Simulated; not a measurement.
All-electron atom: Cf5+ in [Rn] 5f6 6d1 (not the ground configuration). Method: scalar-relativistic Kohn-Sham, r2SCAN, spin-polarised, spherical densities, finite nucleus; open shells are filled with parallel spins first (spin-orbit coupling, left out, can overturn this in heavy ions); meta-GGA in the generalised Kohn-Sham scheme; Fermi nuclear charge, rms radius 5.84 fm (estimated from 0.836 A^(1/3) + 0.57 fm); computed with a radial shooting solver on a logarithmic mesh with Libxc functionals. Some entries of the table are withheld. Estimate them.

orbital,occ.,eigenvalue (hartree),<r^2> (bohr^2),<1/r> (bohr^-1)
1s down,1,-4987.070,0.0002180,138.0
1s up,1,-4987.070,0.0002180,138.0
2s up,1,-959.4198,0.003226,32.60
2s down,1,-959.4179,0.003226,32.60
2p up,3,-778.7117,0.002992,26.21
2p down,3,-778.7096,0.002992,26.21
3s up,1,-249.7456,0.02067,11.95
3s down,1,-249.6953,0.02067,11.95
3p up,3,-200.1667,0.02277,10.17
3p down,3,-200.1132,0.02277,10.17
3d up,5,-161.1136,0.01910,9.352
3d down,5,-161.0719,0.01910,9.353
4s up,1,-68.25810,0.09403,5.231
4s down,1,-68.23459,0.09409,5.228
4p up,3,-52.04988,0.1116,4.529
4p down,3,-52.03549,0.1116,4.526
4d up,5,-37.10432,0.1210,4.084
4d down,5,-37.08525,0.1210,4.083
4f up,7,-21.83718,0.1159,3.742
4f down,7,-21.79511,0.1157,3.741
5s up,1,-17.72616,0.3901,2.393
5s down,1,-17.58309,0.3871,2.407
5p up,3,-12.59087,0.4972,2.052
5p down,3,-12.39772,0.4935,2.065
5d up,5,-7.48557,0.6620,1.737
5d down,5,-7.25986,0.6597,1.746
6s up,1,-4.53617,1.712,1.077
6s down,1,-4.36616,1.754,1.059
6p up,3,-3.15125,2.439,0.8796
6p down,3,-3.02255,2.498,0.8648
5f up,6,(1),1.207,1.280
5f down,0,(2),1.245,1.269
6d up,1,-1.83135,4.178,0.6610
6d down,0,-1.71893,4.244,0.6567

Answer. 
(1) 5f up eigenvalue (hartree): -2.71220
(2) 5f down eigenvalue (hartree): -2.48866

Time and hardware: the run behind this took 0.4 s (wall time) on one thread (processor not recorded).
